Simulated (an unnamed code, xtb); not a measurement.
Zero-point energy: GFN1-xTB against CCSD(T) for 12 period-4 main-group species (kcal/mol; each level at its own relaxed geometries; xtb for GFN1-xTB; the unnamed code for the rest; where no basis is named, def2-TZVP; correlated levels with the program's default frozen cores; DFT functionals carry a dispersion term only where D3 is named; B3LYP without a tag has the VWN-RPA local term).

```tsv
species	quantity	GFN1-xTB
[SeH3]+, singlet	harmonic zero-point energy	14.52
GeH2, singlet	harmonic zero-point energy	6.99
[GeH3]+, singlet	harmonic zero-point energy	11.63
GeH4, singlet	harmonic zero-point energy	18.14
GaH3, singlet	harmonic zero-point energy	11.49
hydrogen selenide, singlet	harmonic zero-point energy	8.41
GeHF, singlet	harmonic zero-point energy	4.53
AsH5, singlet	harmonic zero-point energy	22.86
[GaHF]+, singlet	harmonic zero-point energy	4.93
[GaHCl]+, singlet	harmonic zero-point energy	4.72
[AsH4]+, singlet	harmonic zero-point energy	19.81
AsH3, singlet	harmonic zero-point energy	13.58
```

### Question
Predict the sign and size of the difference between GFN1-xTB and CCSD(T) for these rows.

### Answer
Over these rows GFN1-xTB lies above CCSD(T) in 1 and below it in 11. Mean signed difference -0.58 kcal/mol (median -0.39), mean absolute 0.58 kcal/mol. Range: -1.69 ([GeH3]+, singlet) to +0.01 (GeH2, singlet); the mean absolute value is 4.7 % of the mean CCSD(T) value.

```
species                                       quantity  GFN1-xTB  B3LYP/6-31G*  CCSD(T)  GFN1-xTB − CCSD(T)
--------------------------  --------------------------  --------  ------------  -------  ------------------
[SeH3]+, singlet            harmonic zero-point energy     14.52         14.87    14.83               -0.31
GeH2, singlet               harmonic zero-point energy      6.99          6.73     6.98               +0.01
[GeH3]+, singlet            harmonic zero-point energy     11.63         12.97    13.33               -1.69
GeH4, singlet               harmonic zero-point energy     18.14         18.33    18.78               -0.64
GaH3, singlet               harmonic zero-point energy     11.49         11.47    11.81               -0.32
hydrogen selenide, singlet  harmonic zero-point energy      8.41          8.46     8.59               -0.18
GeHF, singlet               harmonic zero-point energy      4.53          4.64     4.84               -0.31
AsH5, singlet               harmonic zero-point energy     22.86         23.50    24.15               -1.29
[GaHF]+, singlet            harmonic zero-point energy      4.93          5.45     5.62               -0.70
[GaHCl]+, singlet           harmonic zero-point energy      4.72          4.88     5.15               -0.43
[AsH4]+, singlet            harmonic zero-point energy     19.81         20.25    20.51               -0.70
AsH3, singlet               harmonic zero-point energy     13.58         13.70    13.93               -0.35
```

CCSD(T) is a level with limits of its own, so these are differences from it and not errors. Atoms up to krypton are treated without relativity. How the rows were picked: each rests on the lowest structure that CCSD(T) found for a species, here main-group singlets alone, and only if it has the bonds drawn (isomer and cluster sets apart). 14 such values of this class stand on points that pass the checks (modes over 15 cm⁻¹, clear bonding, no singlet with degenerate open orbitals and, where defined, T1 under 0.022 for singlets or 0.03 for open shells and <S²> within 0.1 of the pure value); d metals and atoms beyond krypton are not taken. For 14 of them GFN1-xTB reaches like points (same bonds, angles within 12°, torsions within 30°, angle sums at three-coordinate atoms within 8°) that pass too. These 12, one a species, are a random draw from those not tabulated elsewhere. Differences are taken before rounding.

GeH2, singlet, GeHF, singlet: The log notes that the restricted HF determinant, a minimum among restricted ones, is lowered by spin polarisation, as is common in HF with low-lying triplets, stretched bonds or diradicals.
